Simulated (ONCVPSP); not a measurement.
Ni: ONCV pseudisation with PBE, scalar-relativistic reference atom.

ONCVPSP 4.0.1 was run on this input:

```
# ATOM AND REFERENCE CONFIGURATION
# atsym  z   nc   nv     iexc    psfile
  Ni 28.00    5    1        4      upf
#
#   n    l    f
    1    0    2.00
    2    0    2.00
    2    1    6.00
    3    0    2.00
    3    1    6.00
    3    2    7.00
#
# PSEUDOPOTENTIAL AND OPTIMIZATION
# lmax
    3
#
#   l,   rc,      ep,       ncon, nbas, qcut
    0    1.00    0.27    3    8    5.20
    1    1.05    0.36    4    8    7.70
    2    1.00    0.00    3    8   13.00
    3    1.00    0.31    4    8   10.30
#
# LOCAL POTENTIAL
# lloc, lpopt,  rc(5),   dvloc0
    4    5    0.95    0.00
#
# VANDERBILT-KLEINMAN-BYLANDER PROJECTORs
# l, nproj, debl
    0    3    2.30
    1    2    4.00
    2    2    1.00
    3    2    0.60
#
# MODEL CORE CHARGE
# icmod, fcfact, rcfact
    3    2.75    1.60
#
# LOG DERIVATIVE ANALYSIS
# epsh1, epsh2, depsh
   -3.00    5.00    0.02
#
# OUTPUT GRID
# rlmax, drl
    6.00    0.01
#
# TEST CONFIGURATIONS
# ncnf
    4
# nvcnf
#   n    l    f
    2
    3    2    8.00
    4    0    2.00
#
    2
    3    2    8.00
    4    0    1.00
#
    1
    3    2    8.00
#
    2
    3    2    8.00
    4    1    1.00
#
```

Command:

```bash
oncvpsp.x < Ni.dat > Ni.out
```

Output (shortened: citation, most of the input echo, consistency checks and plot data are left out):

```
ONCVPSP  (Optimized Norm-Conservinng Vanderbilt PSeudopotential)
scalar-relativistic version 4.0.1

#   n    l    f        energy (Ha)
    1    0    2.00    -3.0327509E+02
    2    0    2.00    -3.7566433E+01
    2    1    6.00    -3.2525869E+01
    3    0    2.00    -5.5338229E+00
    3    1    6.00    -4.0684043E+00
    3    2    7.00    -1.7295388E+00

Reference configufation results
  iterations    18
  all-electron total energy (Ha)   -1.51818005D+03

Begin loop to  construct optimized pseudo wave functions
and semi-local pseudopoentials for all angular momenta

   Wellstate for l =  0  n =  6
     eigenvalue =   0.2700
     asymptotic potential =   0.7700
     half-point radius =  4.5570

   Wellstate for l =  0  n =  6
     eigenvalue =   2.5700
     asymptotic potential =   3.0700
     half-point radius =  2.2342

   Wellstate for l =  0  n =  7
     eigenvalue =   4.8700
     asymptotic potential =   5.3700
     half-point radius =  2.5500

Calculating optimized projector #   1

 for l=   0

    Fraction of norm inside rc  0.012684
    Optimizing pswf for qcut=   5.18 a_B^-1,  ecut=  13.43 Ha
    Residual kinetic energy error=  8.13D-04 Ha
 ERROR pspot:  first pseudo wave function has node,          program will stop
 ERROR pspot: try changing psp parameters for this l
```

The run stopped because the optimised pseudo-wave of the first projector has a node, so the radial equation cannot be inverted for a potential.

The run took about 0.44 s on one core of a shared server CPU.
